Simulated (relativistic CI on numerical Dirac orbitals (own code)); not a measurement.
## Forbidden lines of Es49+

These numbers are calculated, not measured: Dirac-Coulomb-Breit CI, KLI orbitals optimised for each configuration, model QED (radiative potential, 1s self-energy scaled to tabulated hydrogen-like ionisation energies), unscaled Slater integrals (own radial code, finite nucleus).

CI space (outside the closed core [Ar] 3d10): 4s²4p⁶4d¹⁰4f⁴, 4s²4p⁶4d⁹4f⁵, 4s²4p⁶4d¹⁰4f³5s, 4s²4p⁵4d¹⁰4f⁵, 4s²4p⁶4d¹⁰4f³5p, 4s²4p⁶4d¹⁰4f²5s², 4s4p⁶4d¹⁰4f⁵, 4s²4p⁶4d¹⁰4f²5s5p, 4s²4p⁶4d⁹4f⁴5s, 4s²4p⁶4d¹⁰4f³5d, 4s²4p⁶4d¹⁰4f²5p², 4s²4p⁶4d⁹4f³5s², 4s²4p⁶4d¹⁰4f²5s5d, 4s²4p⁶4d¹⁰4f³5f, 4s²4p⁶4d¹⁰4f²5p5d, 4p⁶4d¹⁰4f⁶, 4s²4p⁶4d¹⁰4f³5g, 4s²4p⁶4d¹⁰4f³6s, 4s²4p⁵4d¹⁰4f³5s², 4s²4p⁶4d¹⁰4f³6d. Levels of other configurations are missing.

| λ vac (Å) | Lower | Upper | Type | A (s⁻¹) | E lower (cm⁻¹) | E upper (cm⁻¹) |
| --- | --- | --- | --- | --- | --- | --- |
| 452.77 | 4s²4p⁶4d¹⁰4f⁴ ⁵I5 [3] | 4s²4p⁶4d¹⁰4f⁴ ³G5 [26] | M1 | 3.16e+04 | 141894 | 362755 |
| 456.03 | 4s²4p⁶4d¹⁰4f⁴ ⁵I4 [5] | 4s²4p⁶4d¹⁰4f⁴ ³F4 [33] | M1 | 2.22e+04 | 173671 | 392957 |
| 462.54 | 4s²4p⁶4d¹⁰4f⁴ ⁵I5 [3] | 4s²4p⁶4d¹⁰4f⁴ ³H4 [25] | M1 | 4.10e+04 | 141894 | 358090 |
| 468.86 | 4s²4p⁶4d¹⁰4f⁴ ³K6 [7] | 4s²4p⁶4d¹⁰4f⁴ ³H5 [35] | M1 | 3.09e+04 | 186251 | 399534 |
| 501.06 | 4s²4p⁶4d¹⁰4f⁴ ⁵I4 [1] | 4s²4p⁶4d¹⁰4f⁴ ³G3 [9] | M1 | 3.12e+04 | 0 | 199577 |
| 516.52 | 4s²4p⁶4d¹⁰4f⁴ ⁵F1 [6] | 4s²4p⁶4d¹⁰4f⁴ ³P1 [29] | M1 | 5.89e+04 | 185234 | 378836 |
| 517.11 | 4s²4p⁶4d¹⁰4f⁴ ³G3 [9] | 4s²4p⁶4d¹⁰4f⁴ ³F4 [33] | M1 | 3.25e+04 | 199577 | 392957 |
| 521.26 | 4s²4p⁶4d¹⁰4f⁴ ³L7 [8] | 4s²4p⁶4d¹⁰4f⁴ ³L8 [32] | M1 | 3.68e+04 | 195449 | 387293 |
| 528.87 | 4s²4p⁶4d¹⁰4f⁴ ⁵I4 [5] | 4s²4p⁶4d¹⁰4f⁴ ³G5 [26] | M1 | 9.67e+04 | 173671 | 362755 |
| 542.25 | 4s²4p⁶4d¹⁰4f⁴ ⁵I4 [5] | 4s²4p⁶4d¹⁰4f⁴ ³H4 [25] | M1 | 1.24e+05 | 173671 | 358090 |
| 548.10 | 4s²4p⁶4d¹⁰4f⁴ ³M8 [10] | 4s²4p⁶4d¹⁰4f⁴ ³M9 [30] | M1 | 7.40e+04 | 201441 | 383888 |
| 551.87 | 4s²4p⁶4d¹⁰4f⁴ ⁵F1 [6] | 4s²4p⁶4d¹⁰4f⁴ ⁵F2 [27] | M1 | 1.06e+05 | 185234 | 366437 |
| 555.39 | 4s²4p⁶4d¹⁰4f⁴ ⁵I5 [3] | 4s²4p⁶4d¹⁰4f⁴ ³H6 [19] | M1 | 3.07e+04 | 141894 | 321947 |
| 575.80 | 4s²4p⁶4d¹⁰4f⁴ ⁵I4 [1] | 4s²4p⁶4d¹⁰4f⁴ ⁵I4 [5] | M1 | 8.89e+04 | 0 | 173671 |
| 584.98 | 4s²4p⁶4d¹⁰4f⁴ ⁵I5 [3] | 4s²4p⁶4d¹⁰4f⁴ ⁵I6 [18] | M1 | 1.59e+05 | 141894 | 312842 |
| 588.51 | 4s²4p⁶4d¹⁰4f⁴ ³G3 [9] | 4s²4p⁶4d¹⁰4f⁴ ³G3 [28] | M1 | 4.99e+04 | 199577 | 369496 |
| 602.07 | 4s²4p⁶4d¹⁰4f⁴ ⁵G2 [11] | 4s²4p⁶4d¹⁰4f⁴ ³G3 [28] | M1 | 8.56e+04 | 203403 | 369496 |
| 610.67 | 4s²4p⁶4d¹⁰4f⁴ ³P2 [13] | 4s²4p⁶4d¹⁰4f⁴ ⁵S2 [31] | M1 | 8.02e+04 | 220556 | 384311 |
| 619.11 | 4s²4p⁶4d¹⁰4f⁴ ³G5 [14] | 4s²4p⁶4d¹⁰4f⁴ ³I6 [36] | M1 | 3.07e+04 | 240489 | 402010 |
| 628.75 | 4s²4p⁶4d¹⁰4f⁴ ³G5 [14] | 4s²4p⁶4d¹⁰4f⁴ ³H5 [35] | M1 | 3.87e+04 | 240489 | 399534 |
| 630.86 | 4s²4p⁶4d¹⁰4f⁴ ³G3 [9] | 4s²4p⁶4d¹⁰4f⁴ ³H4 [25] | M1 | 4.67e+04 | 199577 | 358090 |
| 637.00 | 4s²4p⁶4d¹⁰4f⁴ ³F2 [2] | 4s²4p⁶4d¹⁰4f⁴ ⁵G3 [12] | M1 | 1.04e+05 | 53347 | 210332 |
| 648.41 | 4s²4p⁶4d¹⁰4f⁴ ³L7 [8] | 4s²4p⁶4d¹⁰4f⁴ ³M8 [24] | M1 | 3.00e+04 | 195449 | 349671 |
| 660.60 | 4s²4p⁶4d¹⁰4f⁴ ³K6 [7] | 4s²4p⁶4d¹⁰4f⁴ ⁵I7 [21] | M1 | 6.74e+04 | 186251 | 337628 |
| 666.42 | 4s²4p⁶4d¹⁰4f⁴ ³F2 [2] | 4s²4p⁶4d¹⁰4f⁴ ⁵G2 [11] | M1 | 4.57e+04 | 53347 | 203403 |
| 674.63 | 4s²4p⁶4d¹⁰4f⁴ ³M8 [10] | 4s²4p⁶4d¹⁰4f⁴ ³M8 [24] | M1 | 6.48e+04 | 201441 | 349671 |
| 703.34 | 4s²4p⁶4d¹⁰4f⁴ ³L7 [8] | 4s²4p⁶4d¹⁰4f⁴ ⁵I7 [21] | M1 | 4.03e+04 | 195449 | 337628 |
| 704.75 | 4s²4p⁶4d¹⁰4f⁴ ⁵I4 [1] | 4s²4p⁶4d¹⁰4f⁴ ⁵I5 [3] | M1 | 1.06e+05 | 0 | 141894 |
| 757.23 | 4s²4p⁶4d¹⁰4f⁴ ³P0 [4] | 4s²4p⁶4d¹⁰4f⁴ ⁵D1 [16] | M1 | 6.11e+04 | 164050 | 296110 |
| 758.23 | 4s²4p⁶4d¹⁰4f⁴ ³F2 [2] | 4s²4p⁶4d¹⁰4f⁴ ⁵F1 [6] | M1 | 4.74e+04 | 53347 | 185234 |

Terms are leading LS components. Brackets give the number of a level in order of energy, since labels repeat. The list gives strong lines, with weight on those to low levels, among the lowest 400 of 9864 levels, so that lines to higher ones, which can be the strongest, are missing. Levels whose partners in the same complex of configurations lie outside the list can be far off, and so can their lines. Rates are taken at the computed energies, electric ones in the length gauge.

At this charge energies of transitions that change n are usually good to better than 1 %, and those within a shell (Δn = 0) to a few per cent.

LS names give the leading component of a level, which can be under half, so a name can repeat, a term be missing and a line seem to break the LS rules.

The run behind this needed 11 s on one thread (processor not recorded).
